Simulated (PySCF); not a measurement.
**Trend along the sixth-period p block: MGe molecules**

PBE0 with double-zeta basis sets in PySCF, for the lowest determinant that a PBE0 search found; no spin–orbit coupling. De refers to high-spin ground-configuration atoms. A positive dipole means M(−)Ge(+).

| M | basis | state (unpaired electrons) | Re (Å) | ωe (cm⁻¹) | De (eV) | μ (D) |
| --- | --- | --- | --- | --- | --- | --- |
| Tl | def2-SVP | quartet (σ ↑, π ↑↑) | 2.731 | 157 | 2.14 | -2.41 |
| Pb | def2-SVP | triplet (π ↑↑) | 2.646 | 214 | 2.45 | -1.26 |
| Bi | def2-SVP | doublet (π ↑) | 2.522 | 253 | 2.35 | -0.19 |
| At | def2-SVP | doublet (π ↑) | 2.625 | 217 | 2.91 | 0.97 |

The shortest bond is that of GeBi (2.522 Å), the longest that of TlGe (2.731 Å).

The state changes along the series, so neighbouring rows are not always alike in their bonding.

These are scalar-relativistic numbers at best; spin–orbit coupling would shift them, the dissociation energy most. States were picked by a PBE0 search and need not be the measured ground states.
